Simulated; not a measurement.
One composition, many first guesses: [SbFCl]+. Multiplicity 1 throughout.

Level of theory: PBE-D3(BJ)/def2-TZVP with def2 ECPs, restricted.

|  | start | first stationary point | final structure | point group | ΔE (kcal/mol) |
|---|---|---|---|---|---|
| A | bent 120 | minimum | same bonds, bent, 98° | Cs | 0.0 |
| B | linear | saddle of order 2 (C∞v; linear; against the end: Cl–Sb 2.37 against 2.26 Å; F–Sb 1.95 against 1.88 Å; sorted bond angles differing by up to 82°) | same bonds, bent, 98° | Cs | 0.0 |
| C | bent 150 | minimum | same bonds, bent, 98° | Cs | 0.0 |
| D | bent 90 | minimum | same bonds, bent, 98° | Cs | 0.0 |

A symmetric start tends to keep its symmetry and may stop on a saddle point; such points were followed down their imaginary modes. ΔE is the electronic energy of the final structure above the lowest one found. Bonds are judged by distance (1.2 times the sum of covalent radii, 1.32 for bridging hydrogen, 1.5 where pieces are held stiffly; atoms across a flat four-ring of two O, N, S or halogen bridges, and doubly bridged s-block atoms, are not joined). These are local relaxations, not a global search.
